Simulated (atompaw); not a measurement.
polonium: PAW (atompaw) pseudisation with PBEsol, scalar-relativistic reference atom.

atompaw 4.2.0.5 was run on this input:

```
Po 84
GGA-PBESOL scalarrelativistic loggrid 2001 logderivrange -10 5 376
6 6 5 4 0 0
6 1 3
0 0 0
c
c
c
c
c
v
c
c
c
v
v
c
c
v
c
2
1.60 1.25 1.15 1.45
y
-1.45
n
n
y
-2.25
n
custom polynom2 7 10 vanderbiltortho sinc
3 1 ultrasoft
1.60
1.55
1.55
1.60
1.60
1.20
PWSCFOUT
UPFDX 0.0125d0 UPFXMIN -7.d0 UPFZMESH 84.d0
END
```

Command:

```bash
atompaw < Po.input > Po.log
```

The program printed (summary file):

```
[... start of the log left out ...]
   Valence                  :    -1127.96110834056162

 PAW parameters:
       lmax =            2
         rc =    1.6041010480533771
        irc =         1434
   rc_shape =    1.2514869329679752
    rc_vloc =    1.1521016935770256
    rc_core =    1.4564902505011446
   Vloc: Non norm-conserving form with l= 3;e=   1.0000E+00
   Projector type: improved polynomial pseudization + Vanderbilt ortho.
   Sinc^2 compensation charge shape zeroed at   1.2515E+00

 Number of basis functions     6
 No.   n  nodes  l      Energy         Cp coeff         Occ
  1    6    5    0   -0.1842210E+01  0.2568991E+03  0.2000000E+01
  2  999    6    0   -0.1450000E+01  0.1563960E+03  0.0000000E+00
  3    5    3    1   -0.8433096E+01  0.6108477E+00  0.6000000E+01
  4    6    4    1   -0.9567827E+00 -0.2679444E+00  0.3000000E+01
  5    5    2    2   -0.3069312E+01 -0.3443809E+01  0.1000000E+02
  6  999    3    2   -0.2250000E+01 -0.4005624E+00  0.0000000E+00

 Eigenvalues of overlap operator (in the basis of projectors):
    1       -2.26297294E+02
    2        1.91117370E+00
    3        5.20767705E+00
    4        2.77066656E+02
    5        3.70016621E+02
    6        2.39735438E+03

The overlap operator has at least one negative eigenvalue!
It might be not positive definite...
Program is stopping.
This probably means that your projectors are too similar
or that your PAW basis is incomplete.
Advice: try to change your input parameters (f.i. : reference energies).
```

The run stopped because the overlap operator built from these waves and projectors is not positive definite.

The run took about 9.3 s on one core of a shared server CPU.
